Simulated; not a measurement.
Gas-phase electronic energies from the program, PBE0-D4/def2-TZVP geometries. CCSD(T)/CBS adds triple-zeta CCSD(T) − MP2 to the extrapolated MP2 energy (def2 sets, frozen cores). This one scheme is used for every species. Functionals use def2-TZVPP. HSE06 is defined as in plane-wave codes. For Ge outer-core shells are correlated without core-valence functions, which leaves a few kJ/mol of doubt a bond. Scalar relativity is left out up to krypton. One conformer a species, not always the lowest.

`C[N]([GeH3])[SiH2]F` + `O[SiH](O)F` → `O[SiH](F)[O][GeH3]` + `CN[SiH2]F`  (ligand exchange at a Ge–N bond)

```csv
level,ΔE (kcal/mol)
revPBE-D4,-6.5
HSE06-D4,-7.4
PBE-QIDH,-7.5
r2SCAN,-8.3
PBE0,-8.0
BHLYP,-10.5
LC-ωPBE,-8.5
HF/def2-QZVPP,-12.9
```

Problem. What does CCSD(T)/CBS give? (Estimate.)

Solution. The calculation gave: -7.0 kcal/mol. The listed levels differ from it by 0.5, -0.4, -0.5, -1.3, -1.0, -3.5, -1.5, -5.9 kcal/mol.

Largest T1 diagnostic among the species: 0.012.

In def2-TZVPP, CCSD(T) changes the Hartree–Fock value by +5.3 kcal/mol (the triples alone add +0.7 kcal/mol) and MP2 changes it by +6.0 kcal/mol. The D4 term adds +1.2 kcal/mol with B3LYP and +0.6 kcal/mol with PBE0; it sums over pairs of atoms, weighted by their polarisabilities, and B3LYP, whose exchange is more repulsive, gets the larger term.

B3LYP here is the variant with VWN-RPA as its local correlation; programs differ in this.

CCSD(T)/CBS has its own doubt, a few kJ/mol and more with outer-core shells, so smaller differences from it don't rank the levels.

Wall-clock times of runs on species here (7 to 13 atoms): revPBE-D4/def2-TZVPP single point (4 runs), 1.1 to 9.5 s each on 2 to 4 threads, plus one NVIDIA H100 GPU for one of the runs; PBE0-D4/def2-TZVP vibrational analysis (4 runs), 54 s to 3.2 min each on 2 to 4 threads, plus one NVIDIA H100 GPU for one of the runs. They ran on AMD EPYC 7R13 or Intel Xeon Platinum 8581C (where recorded). Some hosts and some GPUs were shared, so the times are rough. The program was a development build.
